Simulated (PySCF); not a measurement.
Structure revision by computed shifts

A compound C₈H₁₁P gives the data below (simulated from a calculation) and was assigned the structure `C=Cc1c[pH]c(C)c1C`.

¹³C{¹H} NMR (computed): δ 149.8 (C), 135.4 (CH, 2C), 133.8 (CH, 2C), 132.6 (CH), 16.9 (CH3, 2C).

¹H NMR (400 MHz, computed): δ 7.44 (m, 2H), 7.41 (m, 2H), 7.33 (m, 1H), 1.19 (m, 6H).

- PBE0/pcSseg-1 with gauge-including orbitals
- structure optimised with PBE0-D3(BJ)/def2-SVP
- program: PySCF 2.14
- gas phase, equivalent nuclei averaged, relativity neglected, a single conformation

Referencing at the same level of theory: TMS for ¹H, ¹³C.

**Question.** Compare with the shifts computed for the proposed structure, pairing carbons in order of shift.

**Answer.** Numbering as in the mapped SMILES `[CH2:1]=[CH:2][c:3]1[cH:4][pH:5][c:6]([CH3:7])[c:8]1[CH3:9]`; H(Xn) means a hydrogen on atom n.

| atom | computed for proposal | given list | difference |
| --- | --- | --- | --- |
| C3 | 159.0 | 149.8 | +9.2 |
| C8 | 149.6 | 135.4 | +14.2 |
| C6 | 144.8 | 135.4 | +9.4 |
| C2 | 140.9 | 133.8 | +7.1 |
| C4 | 127.8 | 133.8 | -6.0 |
| C1 | 123.5 | 132.6 | -9.1 |
| C7 | 15.2 | 16.9 | -1.7 |
| C9 | 15.2 | 16.9 | -1.7 |

The rms difference is 8.3 ppm and the largest +14.2 ppm at C8 (unsaturated ring carbon). The proposal also would give 8 carbon signals, not 5. The carbon types in order of shift don't match either: C, C, C, CH, CH, CH2, CH3, CH3 for the proposal against C, CH, CH, CH, CH, CH, CH3, CH3 in the data. The proposal doesn't fit.

**Question.** Which isomer fits?

**Answer.** SMILES P(C)(C)C1=CC=CC=C1.

- δC 149.8: substituted aromatic carbon.
- δC 135.4, 133.8, 132.6: aromatic CH; the aromatic region.
- δH 7.44, 7.41, 7.33: hydrogen on an aromatic CH; ring-current deshielding.
- δH 1.19: hydrogen on a methyl carbon bonded to P.

The data come from this structure; uniqueness wasn't tested.

Splittings by ³¹P in the carbon and heteronuclear signals aren't shown, as no couplings were computed. Shifts are as computed. Against solution values, carbons near 30 ppm lie about +2 ppm off and those near 130 ppm about +5 ppm. Of 1211 compounds with measured shifts, 218 miss one by over three times the rms of a fit or turn the order of signals round; such compounds aren't used in these exercises. No couplings were computed; multiplicities are counted from neighbouring protons, with m where these are inequivalent, close in shift, in a saturated or five-membered ring or joined by F or P, and br s for small geminal =CH2 splittings.

Cost: of two timed runs behind this (PBE0/pcSseg-1 NMR shielding; inputs of 20 atoms), the shorter took 30 s of wall time and the longer 67 s, on one thread of AMD EPYC 7R13 or Arm Neoverse V1. The hosts were shared with other jobs.
